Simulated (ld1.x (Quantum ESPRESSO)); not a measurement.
neodymium (Nd) TM semilocal: all-electron and pseudo phase curves

neodymium (Nd), norm-conserving Troullier–Martins (semilocal form), made with ld1.x (Quantum ESPRESSO) 7.5 (BLYP, scalar-relativistic). Core [Kr] 4d10, reference 4f4 5s2 5p6 5d0 6s2 6p0. Waves: 5s (bound): rc 2.30 bohr; 5p (bound): rc 1.70 bohr; 5d (bound, empty): rc 2.80 bohr; 4f (bound): rc 1.45 bohr. Local part: the f channel. Core correction: a·sin(br)/r model core inside 1.45 bohr.

Occupied shells without a wave of their own: 6s. They enter only through the test configuration that unscreens the potential, and ld1.x also counts them in the model core charge.

The phase is arctan(r·u′/u) with u = r·R(r), unwrapped; energies in Ry, scanned from -5 to 5 Ry. A pole is an energy at which the radial function vanishes at the test radius. The pseudo phase is shifted by a multiple of π to meet the all-electron one at the reference energy, and phase errors are pseudo minus all-electron; the curves can meet again beyond the range given. Levels narrower than the energy grid can be missing from the lists of poles.

| channel | radius (bohr) | reference energy (Ry) | poles, all-electron | poles, pseudo | unbroken range about the reference energy with phases within 0.05 rad | phase error 1 Ry above the reference energy (rad) |
| --- | --- | --- | --- | --- | --- | --- |
| s | 3.04 | -2.96 | -2.89, 2.64 | -2.89, 1.45 | below -0.9 | -0.006 |
| p | 3.04 | -1.60 | -1.41, 3.87 | -1.41, 3.71 | below 0.9 | -0.001 |
| d | 3.04 | -0.13 | 0.71 | 0.70 | below 2.4 | -0.002 |
| f | 3.04 | -0.11 | -0.06, 3.33 | -0.06, 3.52 | below 1.2 | +0.014 |

The potential misses its own reference levels by up to 0.7 eV. ld1.x takes every shell without a wave as core, so the model core holds the 6s electrons as well and exchange and correlation see them twice. This cancels in the reference configuration, but the file is broken for other ones, and its errors say nothing about a proper core correction.

Phases in the p channel:

| E (Ry) | all-electron | pseudo |
| --- | --- | --- |
| -5.00 | 1.410 | 1.410 |
| -4.74 | 1.405 | 1.405 |
| -4.48 | 1.399 | 1.399 |
| -4.22 | 1.391 | 1.391 |
| -3.96 | 1.383 | 1.383 |
| -3.70 | 1.374 | 1.374 |
| -3.44 | 1.363 | 1.363 |
| -3.18 | 1.349 | 1.349 |
| -2.92 | 1.330 | 1.330 |
| -2.66 | 1.304 | 1.304 |
| -2.40 | 1.263 | 1.263 |
| -2.14 | 1.179 | 1.178 |
| -1.88 | 0.854 | 0.853 |
| -1.62 | -1.211 | -1.211 |
| -1.36 | -1.605 | -1.605 |
| -1.10 | -1.705 | -1.705 |
| -0.84 | -1.763 | -1.764 |
| -0.58 | -1.812 | -1.812 |
| -0.32 | -1.863 | -1.864 |
| -0.06 | -1.925 | -1.928 |
| 0.20 | -2.012 | -2.017 |
| 0.46 | -2.148 | -2.159 |
| 0.72 | -2.391 | -2.417 |
| 0.98 | -2.864 | -2.924 |
| 1.24 | -3.549 | -3.620 |
| 1.50 | -4.035 | -4.080 |
| 1.76 | -4.285 | -4.313 |
| 2.02 | -4.422 | -4.441 |
| 2.28 | -4.506 | -4.522 |
| 2.54 | -4.564 | -4.578 |
| 2.80 | -4.607 | -4.619 |
| 3.06 | -4.640 | -4.651 |
| 3.32 | -4.667 | -4.678 |
| 3.58 | -4.690 | -4.702 |
| 3.84 | -4.710 | -4.723 |
| 4.10 | -4.729 | -4.743 |
| 4.36 | -4.747 | -4.762 |
| 4.62 | -4.765 | -4.782 |
| 4.88 | -4.783 | -4.804 |

The calculation behind this took 4.9 s (wall time) on one thread (processor not recorded).
